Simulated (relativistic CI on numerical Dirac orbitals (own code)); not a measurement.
# Electric-dipole lines of Pa XV

Method of calculation: Dirac-Coulomb-Breit CI, separate exchange-only KLI orbitals for each configuration, QED by a radiative potential, unscaled Slater integrals (own radial code, finite nucleus).

Configuration list (outside the closed core [Kr] 4d10 4f14): 5s2 5p6 5d9, 5s2 5p6 5d8 5f, 5s2 5p5 5d10, 5s2 5p6 5d8 6s, 5s2 5p6 5d8 6p, 5s2 5p6 5d8 5g, 5s 5p6 5d10, 5s2 5p5 5d9 5f, 5s2 5p6 5d7 5f 6s, 5s2 5p6 5d7 6s 6p, 5s2 5p6 5d8 6d, 5s2 5p6 5d8 7s, 5s2 5p5 5d9 5g, 5s2 5p5 5d9 6s, 5s 5p6 5d9 5f, 5s2 5p6 5d8 7p, 5s2 5p6 5d8 6f, 5s2 5p6 5d7 5f 5g, 5s2 5p6 5d8 8p, 5s2 5p6 5d8 7f, 5s2 5p6 5d8 8f, 5s2 5p5 5d9 6d, 5s2 5p5 5d9 7s, 5s 5p6 5d9 6p, 5s2 5p6 5d7 6s2, 5s2 5p6 5d6 5f 6s2, 5s2 5p6 5d6 6s2 6p, 5s2 5p6 5d6 5g 6s2. Double excitations out of closed p, d and f shells are left out; levels of such configurations are missing from the list, as are those of other unlisted configurations, and high levels can miss mixing partners.

```
λ vac (nm)                         Lower                          Upper   A (s⁻¹)        gf  Branching (%)
    7.1373        5s2 5p6 5d9 2D_5/2 [1]   5s2 5p5 5d9 6s 2F°_7/2 [257]  2.24e+11  1.37e+00           99.5
    7.9272        5s2 5p6 5d9 2D_3/2 [2]     5s2 5p5 5d10 2P°_1/2 [217]  2.82e+12  5.31e+00          100.0
    9.2620        5s2 5p6 5d9 2D_5/2 [1]   5s2 5p6 5d8 5f 2P°_3/2 [143]  2.57e+12  1.32e+01           98.0
    9.2979        5s2 5p6 5d9 2D_5/2 [1]   5s2 5p6 5d8 6p 2P°_3/2 [142]  9.18e+11  4.76e+00           97.8
    9.3749        5s2 5p6 5d9 2D_5/2 [1]   5s2 5p6 5d8 5f 2F°_7/2 [141]  3.53e+12  3.73e+01          100.0
    9.3944        5s2 5p6 5d9 2D_3/2 [2]   5s2 5p6 5d8 5f 2F°_5/2 [145]  3.50e+12  2.78e+01           99.7
    9.4613        5s2 5p6 5d9 2D_5/2 [1]   5s2 5p6 5d8 5f 2D°_5/2 [140]  3.44e+12  2.77e+01           99.8
    9.5135        5s2 5p6 5d9 2D_3/2 [2]   5s2 5p6 5d8 5f 2D°_3/2 [144]  3.39e+12  1.84e+01           98.7
    10.545        5s2 5p6 5d9 2D_3/2 [2]   5s2 5p6 5d8 5f 2P°_1/2 [135]  1.12e+12  3.72e+00           99.9
    10.940        5s2 5p6 5d9 2D_5/2 [1]    5s2 5p6 5d8 6p 2P°_3/2 [93]  1.40e+11  1.01e+00           78.9
    10.962        5s2 5p6 5d9 2D_3/2 [2]   5s2 5p6 5d8 6p 2F°_5/2 [127]  1.11e+11  1.21e+00           81.0
    11.607        5s2 5p6 5d9 2D_5/2 [1]    5s2 5p6 5d8 5f 4G°_7/2 [55]  6.85e+10  1.11e+00           97.0
    24.269   5s2 5p6 5d8 6p 2F°_5/2 [22]    5s2 5p6 5d8 6d 2G_7/2 [153]  5.39e+10  3.81e+00           53.3
    24.307   5s2 5p6 5d8 6p 2G°_9/2 [19]    5s2 5p6 5d8 6d 4G_9/2 [149]  4.40e+10  3.90e+00           38.7
    24.358   5s2 5p6 5d8 6p 4D°_7/2 [18]    5s2 5p6 5d8 6d 4D_7/2 [147]  5.35e+10  3.80e+00           46.7
    24.377   5s2 5p6 5d8 6p 4G°_7/2 [37]    5s2 5p6 5d8 6d 4H_9/2 [170]  7.30e+10  6.50e+00           64.5
    24.537   5s2 5p6 5d8 6p 2G°_9/2 [19]   5s2 5p6 5d8 6d 2H_11/2 [148]  8.05e+10  8.72e+00           71.7
    24.580   5s2 5p6 5d8 6p 4D°_7/2 [18]    5s2 5p6 5d8 6d 4P_5/2 [146]  8.18e+10  4.45e+00           69.8
    24.593   5s2 5p6 5d8 6p 2H°_9/2 [50]   5s2 5p6 5d8 6d 2I_11/2 [183]  7.63e+10  8.30e+00           68.2
    31.534    5s2 5p6 5d8 6s 2G_9/2 [13]   5s2 5p6 5d8 6p 2G°_9/2 [132]  1.72e+10  2.57e+00           65.7
    32.062     5s2 5p6 5d8 6s 4F_9/2 [3]    5s2 5p6 5d8 6p 4F°_9/2 [75]  8.69e+09  1.34e+00           64.1
    32.132     5s2 5p6 5d8 6s 2D_5/2 [5]    5s2 5p6 5d8 6p 2F°_7/2 [91]  1.70e+10  2.11e+00           55.9
    32.558  5s2 5p6 5d8 6p 4G°_11/2 [69]   5s2 5p6 5d8 6d 4H_13/2 [154]  4.41e+10  9.81e+00           56.8
    32.810    5s2 5p6 5d8 6s 2F_5/2 [17]   5s2 5p6 5d8 6p 2F°_7/2 [138]  2.24e+10  2.89e+00           93.8
    32.813    5s2 5p6 5d8 6s 4P_5/2 [11]   5s2 5p6 5d8 6p 4D°_7/2 [122]  2.07e+10  2.67e+00           73.7
    32.851     5s2 5p6 5d8 6s 4F_9/2 [3]   5s2 5p6 5d8 6p 4G°_11/2 [69]  2.17e+10  4.21e+00          100.0
    32.894     5s2 5p6 5d8 6s 2F_7/2 [4]    5s2 5p6 5d8 6p 2D°_5/2 [82]  1.91e+10  1.85e+00           18.3
    32.960     5s2 5p6 5d8 6s 4F_7/2 [8]   5s2 5p6 5d8 6p 4G°_9/2 [111]  2.31e+10  3.76e+00           97.1
    33.184     5s2 5p6 5d8 6s 2F_7/2 [4]    5s2 5p6 5d8 6p 2F°_7/2 [77]  1.34e+10  1.77e+00           16.8
    33.375    5s2 5p6 5d8 6s 2G_9/2 [13]  5s2 5p6 5d8 6p 2H°_11/2 [126]  2.24e+10  4.49e+00           99.8
```

Terms are leading LS components. Brackets give the number of a level in order of energy, since labels repeat. The list gives strong lines, with weight on those to low levels, without lines whose two gauges differ by over a factor of 2.5, among the lowest 400 of 5462 levels, so that lines to higher ones, which can be the strongest, are missing. Levels whose partners in the same complex of configurations lie outside the list can be far off, and so can their lines. Rates are taken at the computed energies, electric ones in the length gauge.

At this charge energies of transitions that change n are usually good to better than 1 %, and those within a shell (Δn = 0) to a few per cent. Levels and lines within the n = 5 or 6 shells can be off by up to 10 % or somewhat more, and those that change n by about 2 %, since core polarisation is missing.

LS names give the leading component of a level, which can be under half, so a name can repeat, a term be missing and a line seem to break the LS rules.

Timing: the calculation behind this took 6.3 s of wall time on one thread of AMD EPYC 9R45 (Zen 5). The host was shared with other jobs.
